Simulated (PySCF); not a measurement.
Compound: C5H10F2OSi.
Atom-mapped SMILES: `[F:1][CH:2]([F:3])[C@@H:4]1[CH2:5][O:6][CH2:7][CH2:8][SiH2:9]1`

Structure used (PBE0-D3(BJ)/def2-SVP), in Å, numbered top down from 1:
```xyz
19
C5H10F2OSi angstrom
F      2.4435    0.7345   -1.2301
C      2.2852    0.6154    0.1128
F      3.1920   -0.3031    0.5333
C      0.8842    0.1793    0.4499
C      0.5693   -1.2377   -0.0607
O     -0.6792   -1.7031    0.3696
C     -1.7888   -1.1232   -0.2641
C     -2.0375    0.3283    0.1546
Si    -0.4859    1.3515   -0.1532
H      2.5545    1.5830    0.5734
H      0.8097    0.1549    1.5519
H      0.6372   -1.2603   -1.1676
H      1.3200   -1.9425    0.3256
H     -2.6513   -1.7532    0.0034
H     -1.6713   -1.1835   -1.3665
H     -2.2883    0.3626    1.2281
H     -2.9003    0.7392   -0.3944
H     -0.4652    2.6466    0.5947
H     -0.3228    1.6268   -1.6128
```

Definitions: NICS(0) = −σiso at the ring centroid; NICS(1) = −σiso and NICS(1)zz = −σzz at ±1 Å along the ring normal z. Level: GIAO PBE0/pcSseg-1 (PySCF, non-relativistic, gas phase) on the PBE0-D3(BJ)/def2-SVP geometry, one conformer.

Ring bond lengths (Å), with Mayer bond orders in brackets: C4–C5 1.539 (0.97), C5–O6 1.400 (0.94), O6–C7 1.403 (0.94), C7–C8 1.531 (1.02), C8–Si9 1.884 (0.92), Si9–C4 1.901 (0.84).

What do the NICS probes read (ppm)?

| ring | type | NICS(0) | NICS(1), two faces | NICS(1)zz, two faces | rms pucker (Å) | centre to ring atoms, mean (Å) |
| --- | --- | --- | --- | --- | --- | --- |
| C4–C5–O6–C7–C8–Si9 | 6-membered ring with O and Si; formal bonds all single | -2.5 | -1.9 / -2.3 | 2.6 / 3.0 | 0.24 | 1.54 |

What can be read from them?

- C4–C5–O6–C7–C8–Si9: mean NICS(1)zz 2.8 ppm, near zero. C4, C5, C7, C8, Si9 have four or more neighbours, and the NICS criterion for π rings isn't applied.

How shielded are the nuclei of the rings and their hydrogens (means over atoms taken as equivalent)?

```csv
atoms,environment,σ isotropic (ppm),"principal values of the symmetric part, first atom (ppm)"
C4,sp3 carbon bound to silicon,154.1,"134.5, 147.1, 180.6"
C5,sp3 carbon bound to oxygen,118.0,"88.5, 97.6, 167.8"
O6,cyclic ether oxygen,291.2,"246.3, 294.8, 332.6"
C7,sp3 carbon bound to oxygen,115.5,"87.0, 95.7, 163.9"
C8,sp3 carbon bound to silicon,175.0,"154.1, 182.3, 188.5"
Si9,SiH2 silicon,398.7,"375.7, 401.5, 419.0"
H11,methine hydrogen,29.97,"26.8, 29.2, 34.0"
H12,methylene hydrogen,27.91,"23.2, 29.0, 31.6"
H13,methylene hydrogen,26.71,"20.8, 28.0, 31.3"
H14,methylene hydrogen,27.02,"21.7, 26.5, 32.9"
H15,methylene hydrogen,28.08,"23.5, 27.6, 33.2"
H16,methylene hydrogen,30.29,"26.7, 27.6, 36.5"
H17,methylene hydrogen,30.74,"26.5, 27.4, 38.3"
H18,Si–H hydrogen,27.08,"23.8, 24.7, 32.8"
```

The list is cut; further classes of hydrogen are left out.

How do the values depend on the level or the medium?

| level | NICS(0), C4–C5–O6–C7–C8–Si9 | mean NICS(1)zz, C4–C5–O6–C7–C8–Si9 |
| --- | --- | --- |
| PBE0/pcSseg-1, gas | -2.5 | 2.8 |
| wB97X-D/pcSseg-1, gas | -2.5 | 2.8 |
| PBE0/pcSseg-1, IEF-PCM methanol | -2.5 | 2.8 |
| PBE0/pcSseg-1, IEF-PCM tetrahydrofuran | -2.5 | 2.8 |

The geometry is the same throughout; the continuum's cavity takes Bondi-type radii × 1.2.

On one thread, Intel Xeon at 2.50 GHz (x86_64), no GPU, shared host with 64 logical CPUs at a one-minute load of 62, this took 95 s and 0.91 GiB of memory at its peak. This is the whole shielding run at PBE0/pcSseg-1, SCF included.
